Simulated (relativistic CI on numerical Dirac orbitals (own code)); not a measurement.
**Slater and spin-orbit integrals, No XIII**

These numbers are calculated, not measured: Dirac-Coulomb-Breit CI, separate exchange-only KLI orbitals for each configuration, model QED (radiative potential, 1s self-energy scaled to tabulated hydrogen-like ionisation energies), unscaled Slater integrals (own radial code, finite nucleus).

Slater integrals F^k, G^k are unscaled and averaged over j, outside the closed core [Xe] 4f14 5d10; ζ comes from projecting the Hamiltonian with its Breit term on Σ l·s of the shell.

- 5f⁴6s²6p⁶: F^2(5f,5f) = 124110, F^4(5f,5f) = 83404, F^6(5f,5f) = 62224, ζ(5f) = 7677.7 cm⁻¹; <r>(5f) = 0.8234, <r^2>(5f) = 0.7776 (bohr units).
- 5f⁵6s²6p⁵: F^2(5f,5f) = 122990, F^4(5f,5f) = 82584, F^6(5f,5f) = 61576, ζ(5f) = 7396.4, F^2(5f,6p) = 80296, G^2(5f,6p) = 40734, G^4(5f,6p) = 32868, ζ(6p) = 158790 cm⁻¹; <r>(5f) = 0.8307, <r^2>(5f) = 0.7919, <r>(6p) = 1.224, <r^2>(6p) = 1.667 (bohr units).
- 5f⁵6s6p⁶: F^2(5f,5f) = 123340, F^4(5f,5f) = 82841, F^6(5f,5f) = 61780, ζ(5f) = 7551.1, G^3(5f,6s) = 53536 cm⁻¹; <r>(5f) = 0.8284, <r^2>(5f) = 0.7875, <r>(6s) = 1.068, <r^2>(6s) = 1.265 (bohr units).

In this model ζ of a weakly bound d, f or g electron outside closed shells comes out too small, for d by up to a factor of two or three and at times with the wrong sign; that of an outer p electron is too small as well.

Averages of the first 7 configurations, taken without configuration mixing, which lowers the lowest level and can move excited configurations by several eV; other configurations of the list can lie among them:

| Configuration | Parity | States | Average energy above the lowest level (eV) |
| --- | --- | --- | --- |
| 5f⁴6s²6p⁶ | even | 1001 | 33.9 |
| 5f⁵6s²6p⁵ | even | 12012 | 24.9 |
| 5f⁵6s6p⁶ | odd | 4004 | 80.4 |
| 5f³6s²6p⁶6d | odd | 3640 | 102.4 |
| 5f³6s²6p⁶5g | odd | 6552 | 162.3 |
| 5f³6s²6p⁶7s | odd | 728 | 128.3 |
| 5f²6s²6p⁶6d7s | even | 1820 | 202.2 |

Run time: the run behind this took 2.1 s of wall time on one thread (processor not recorded).
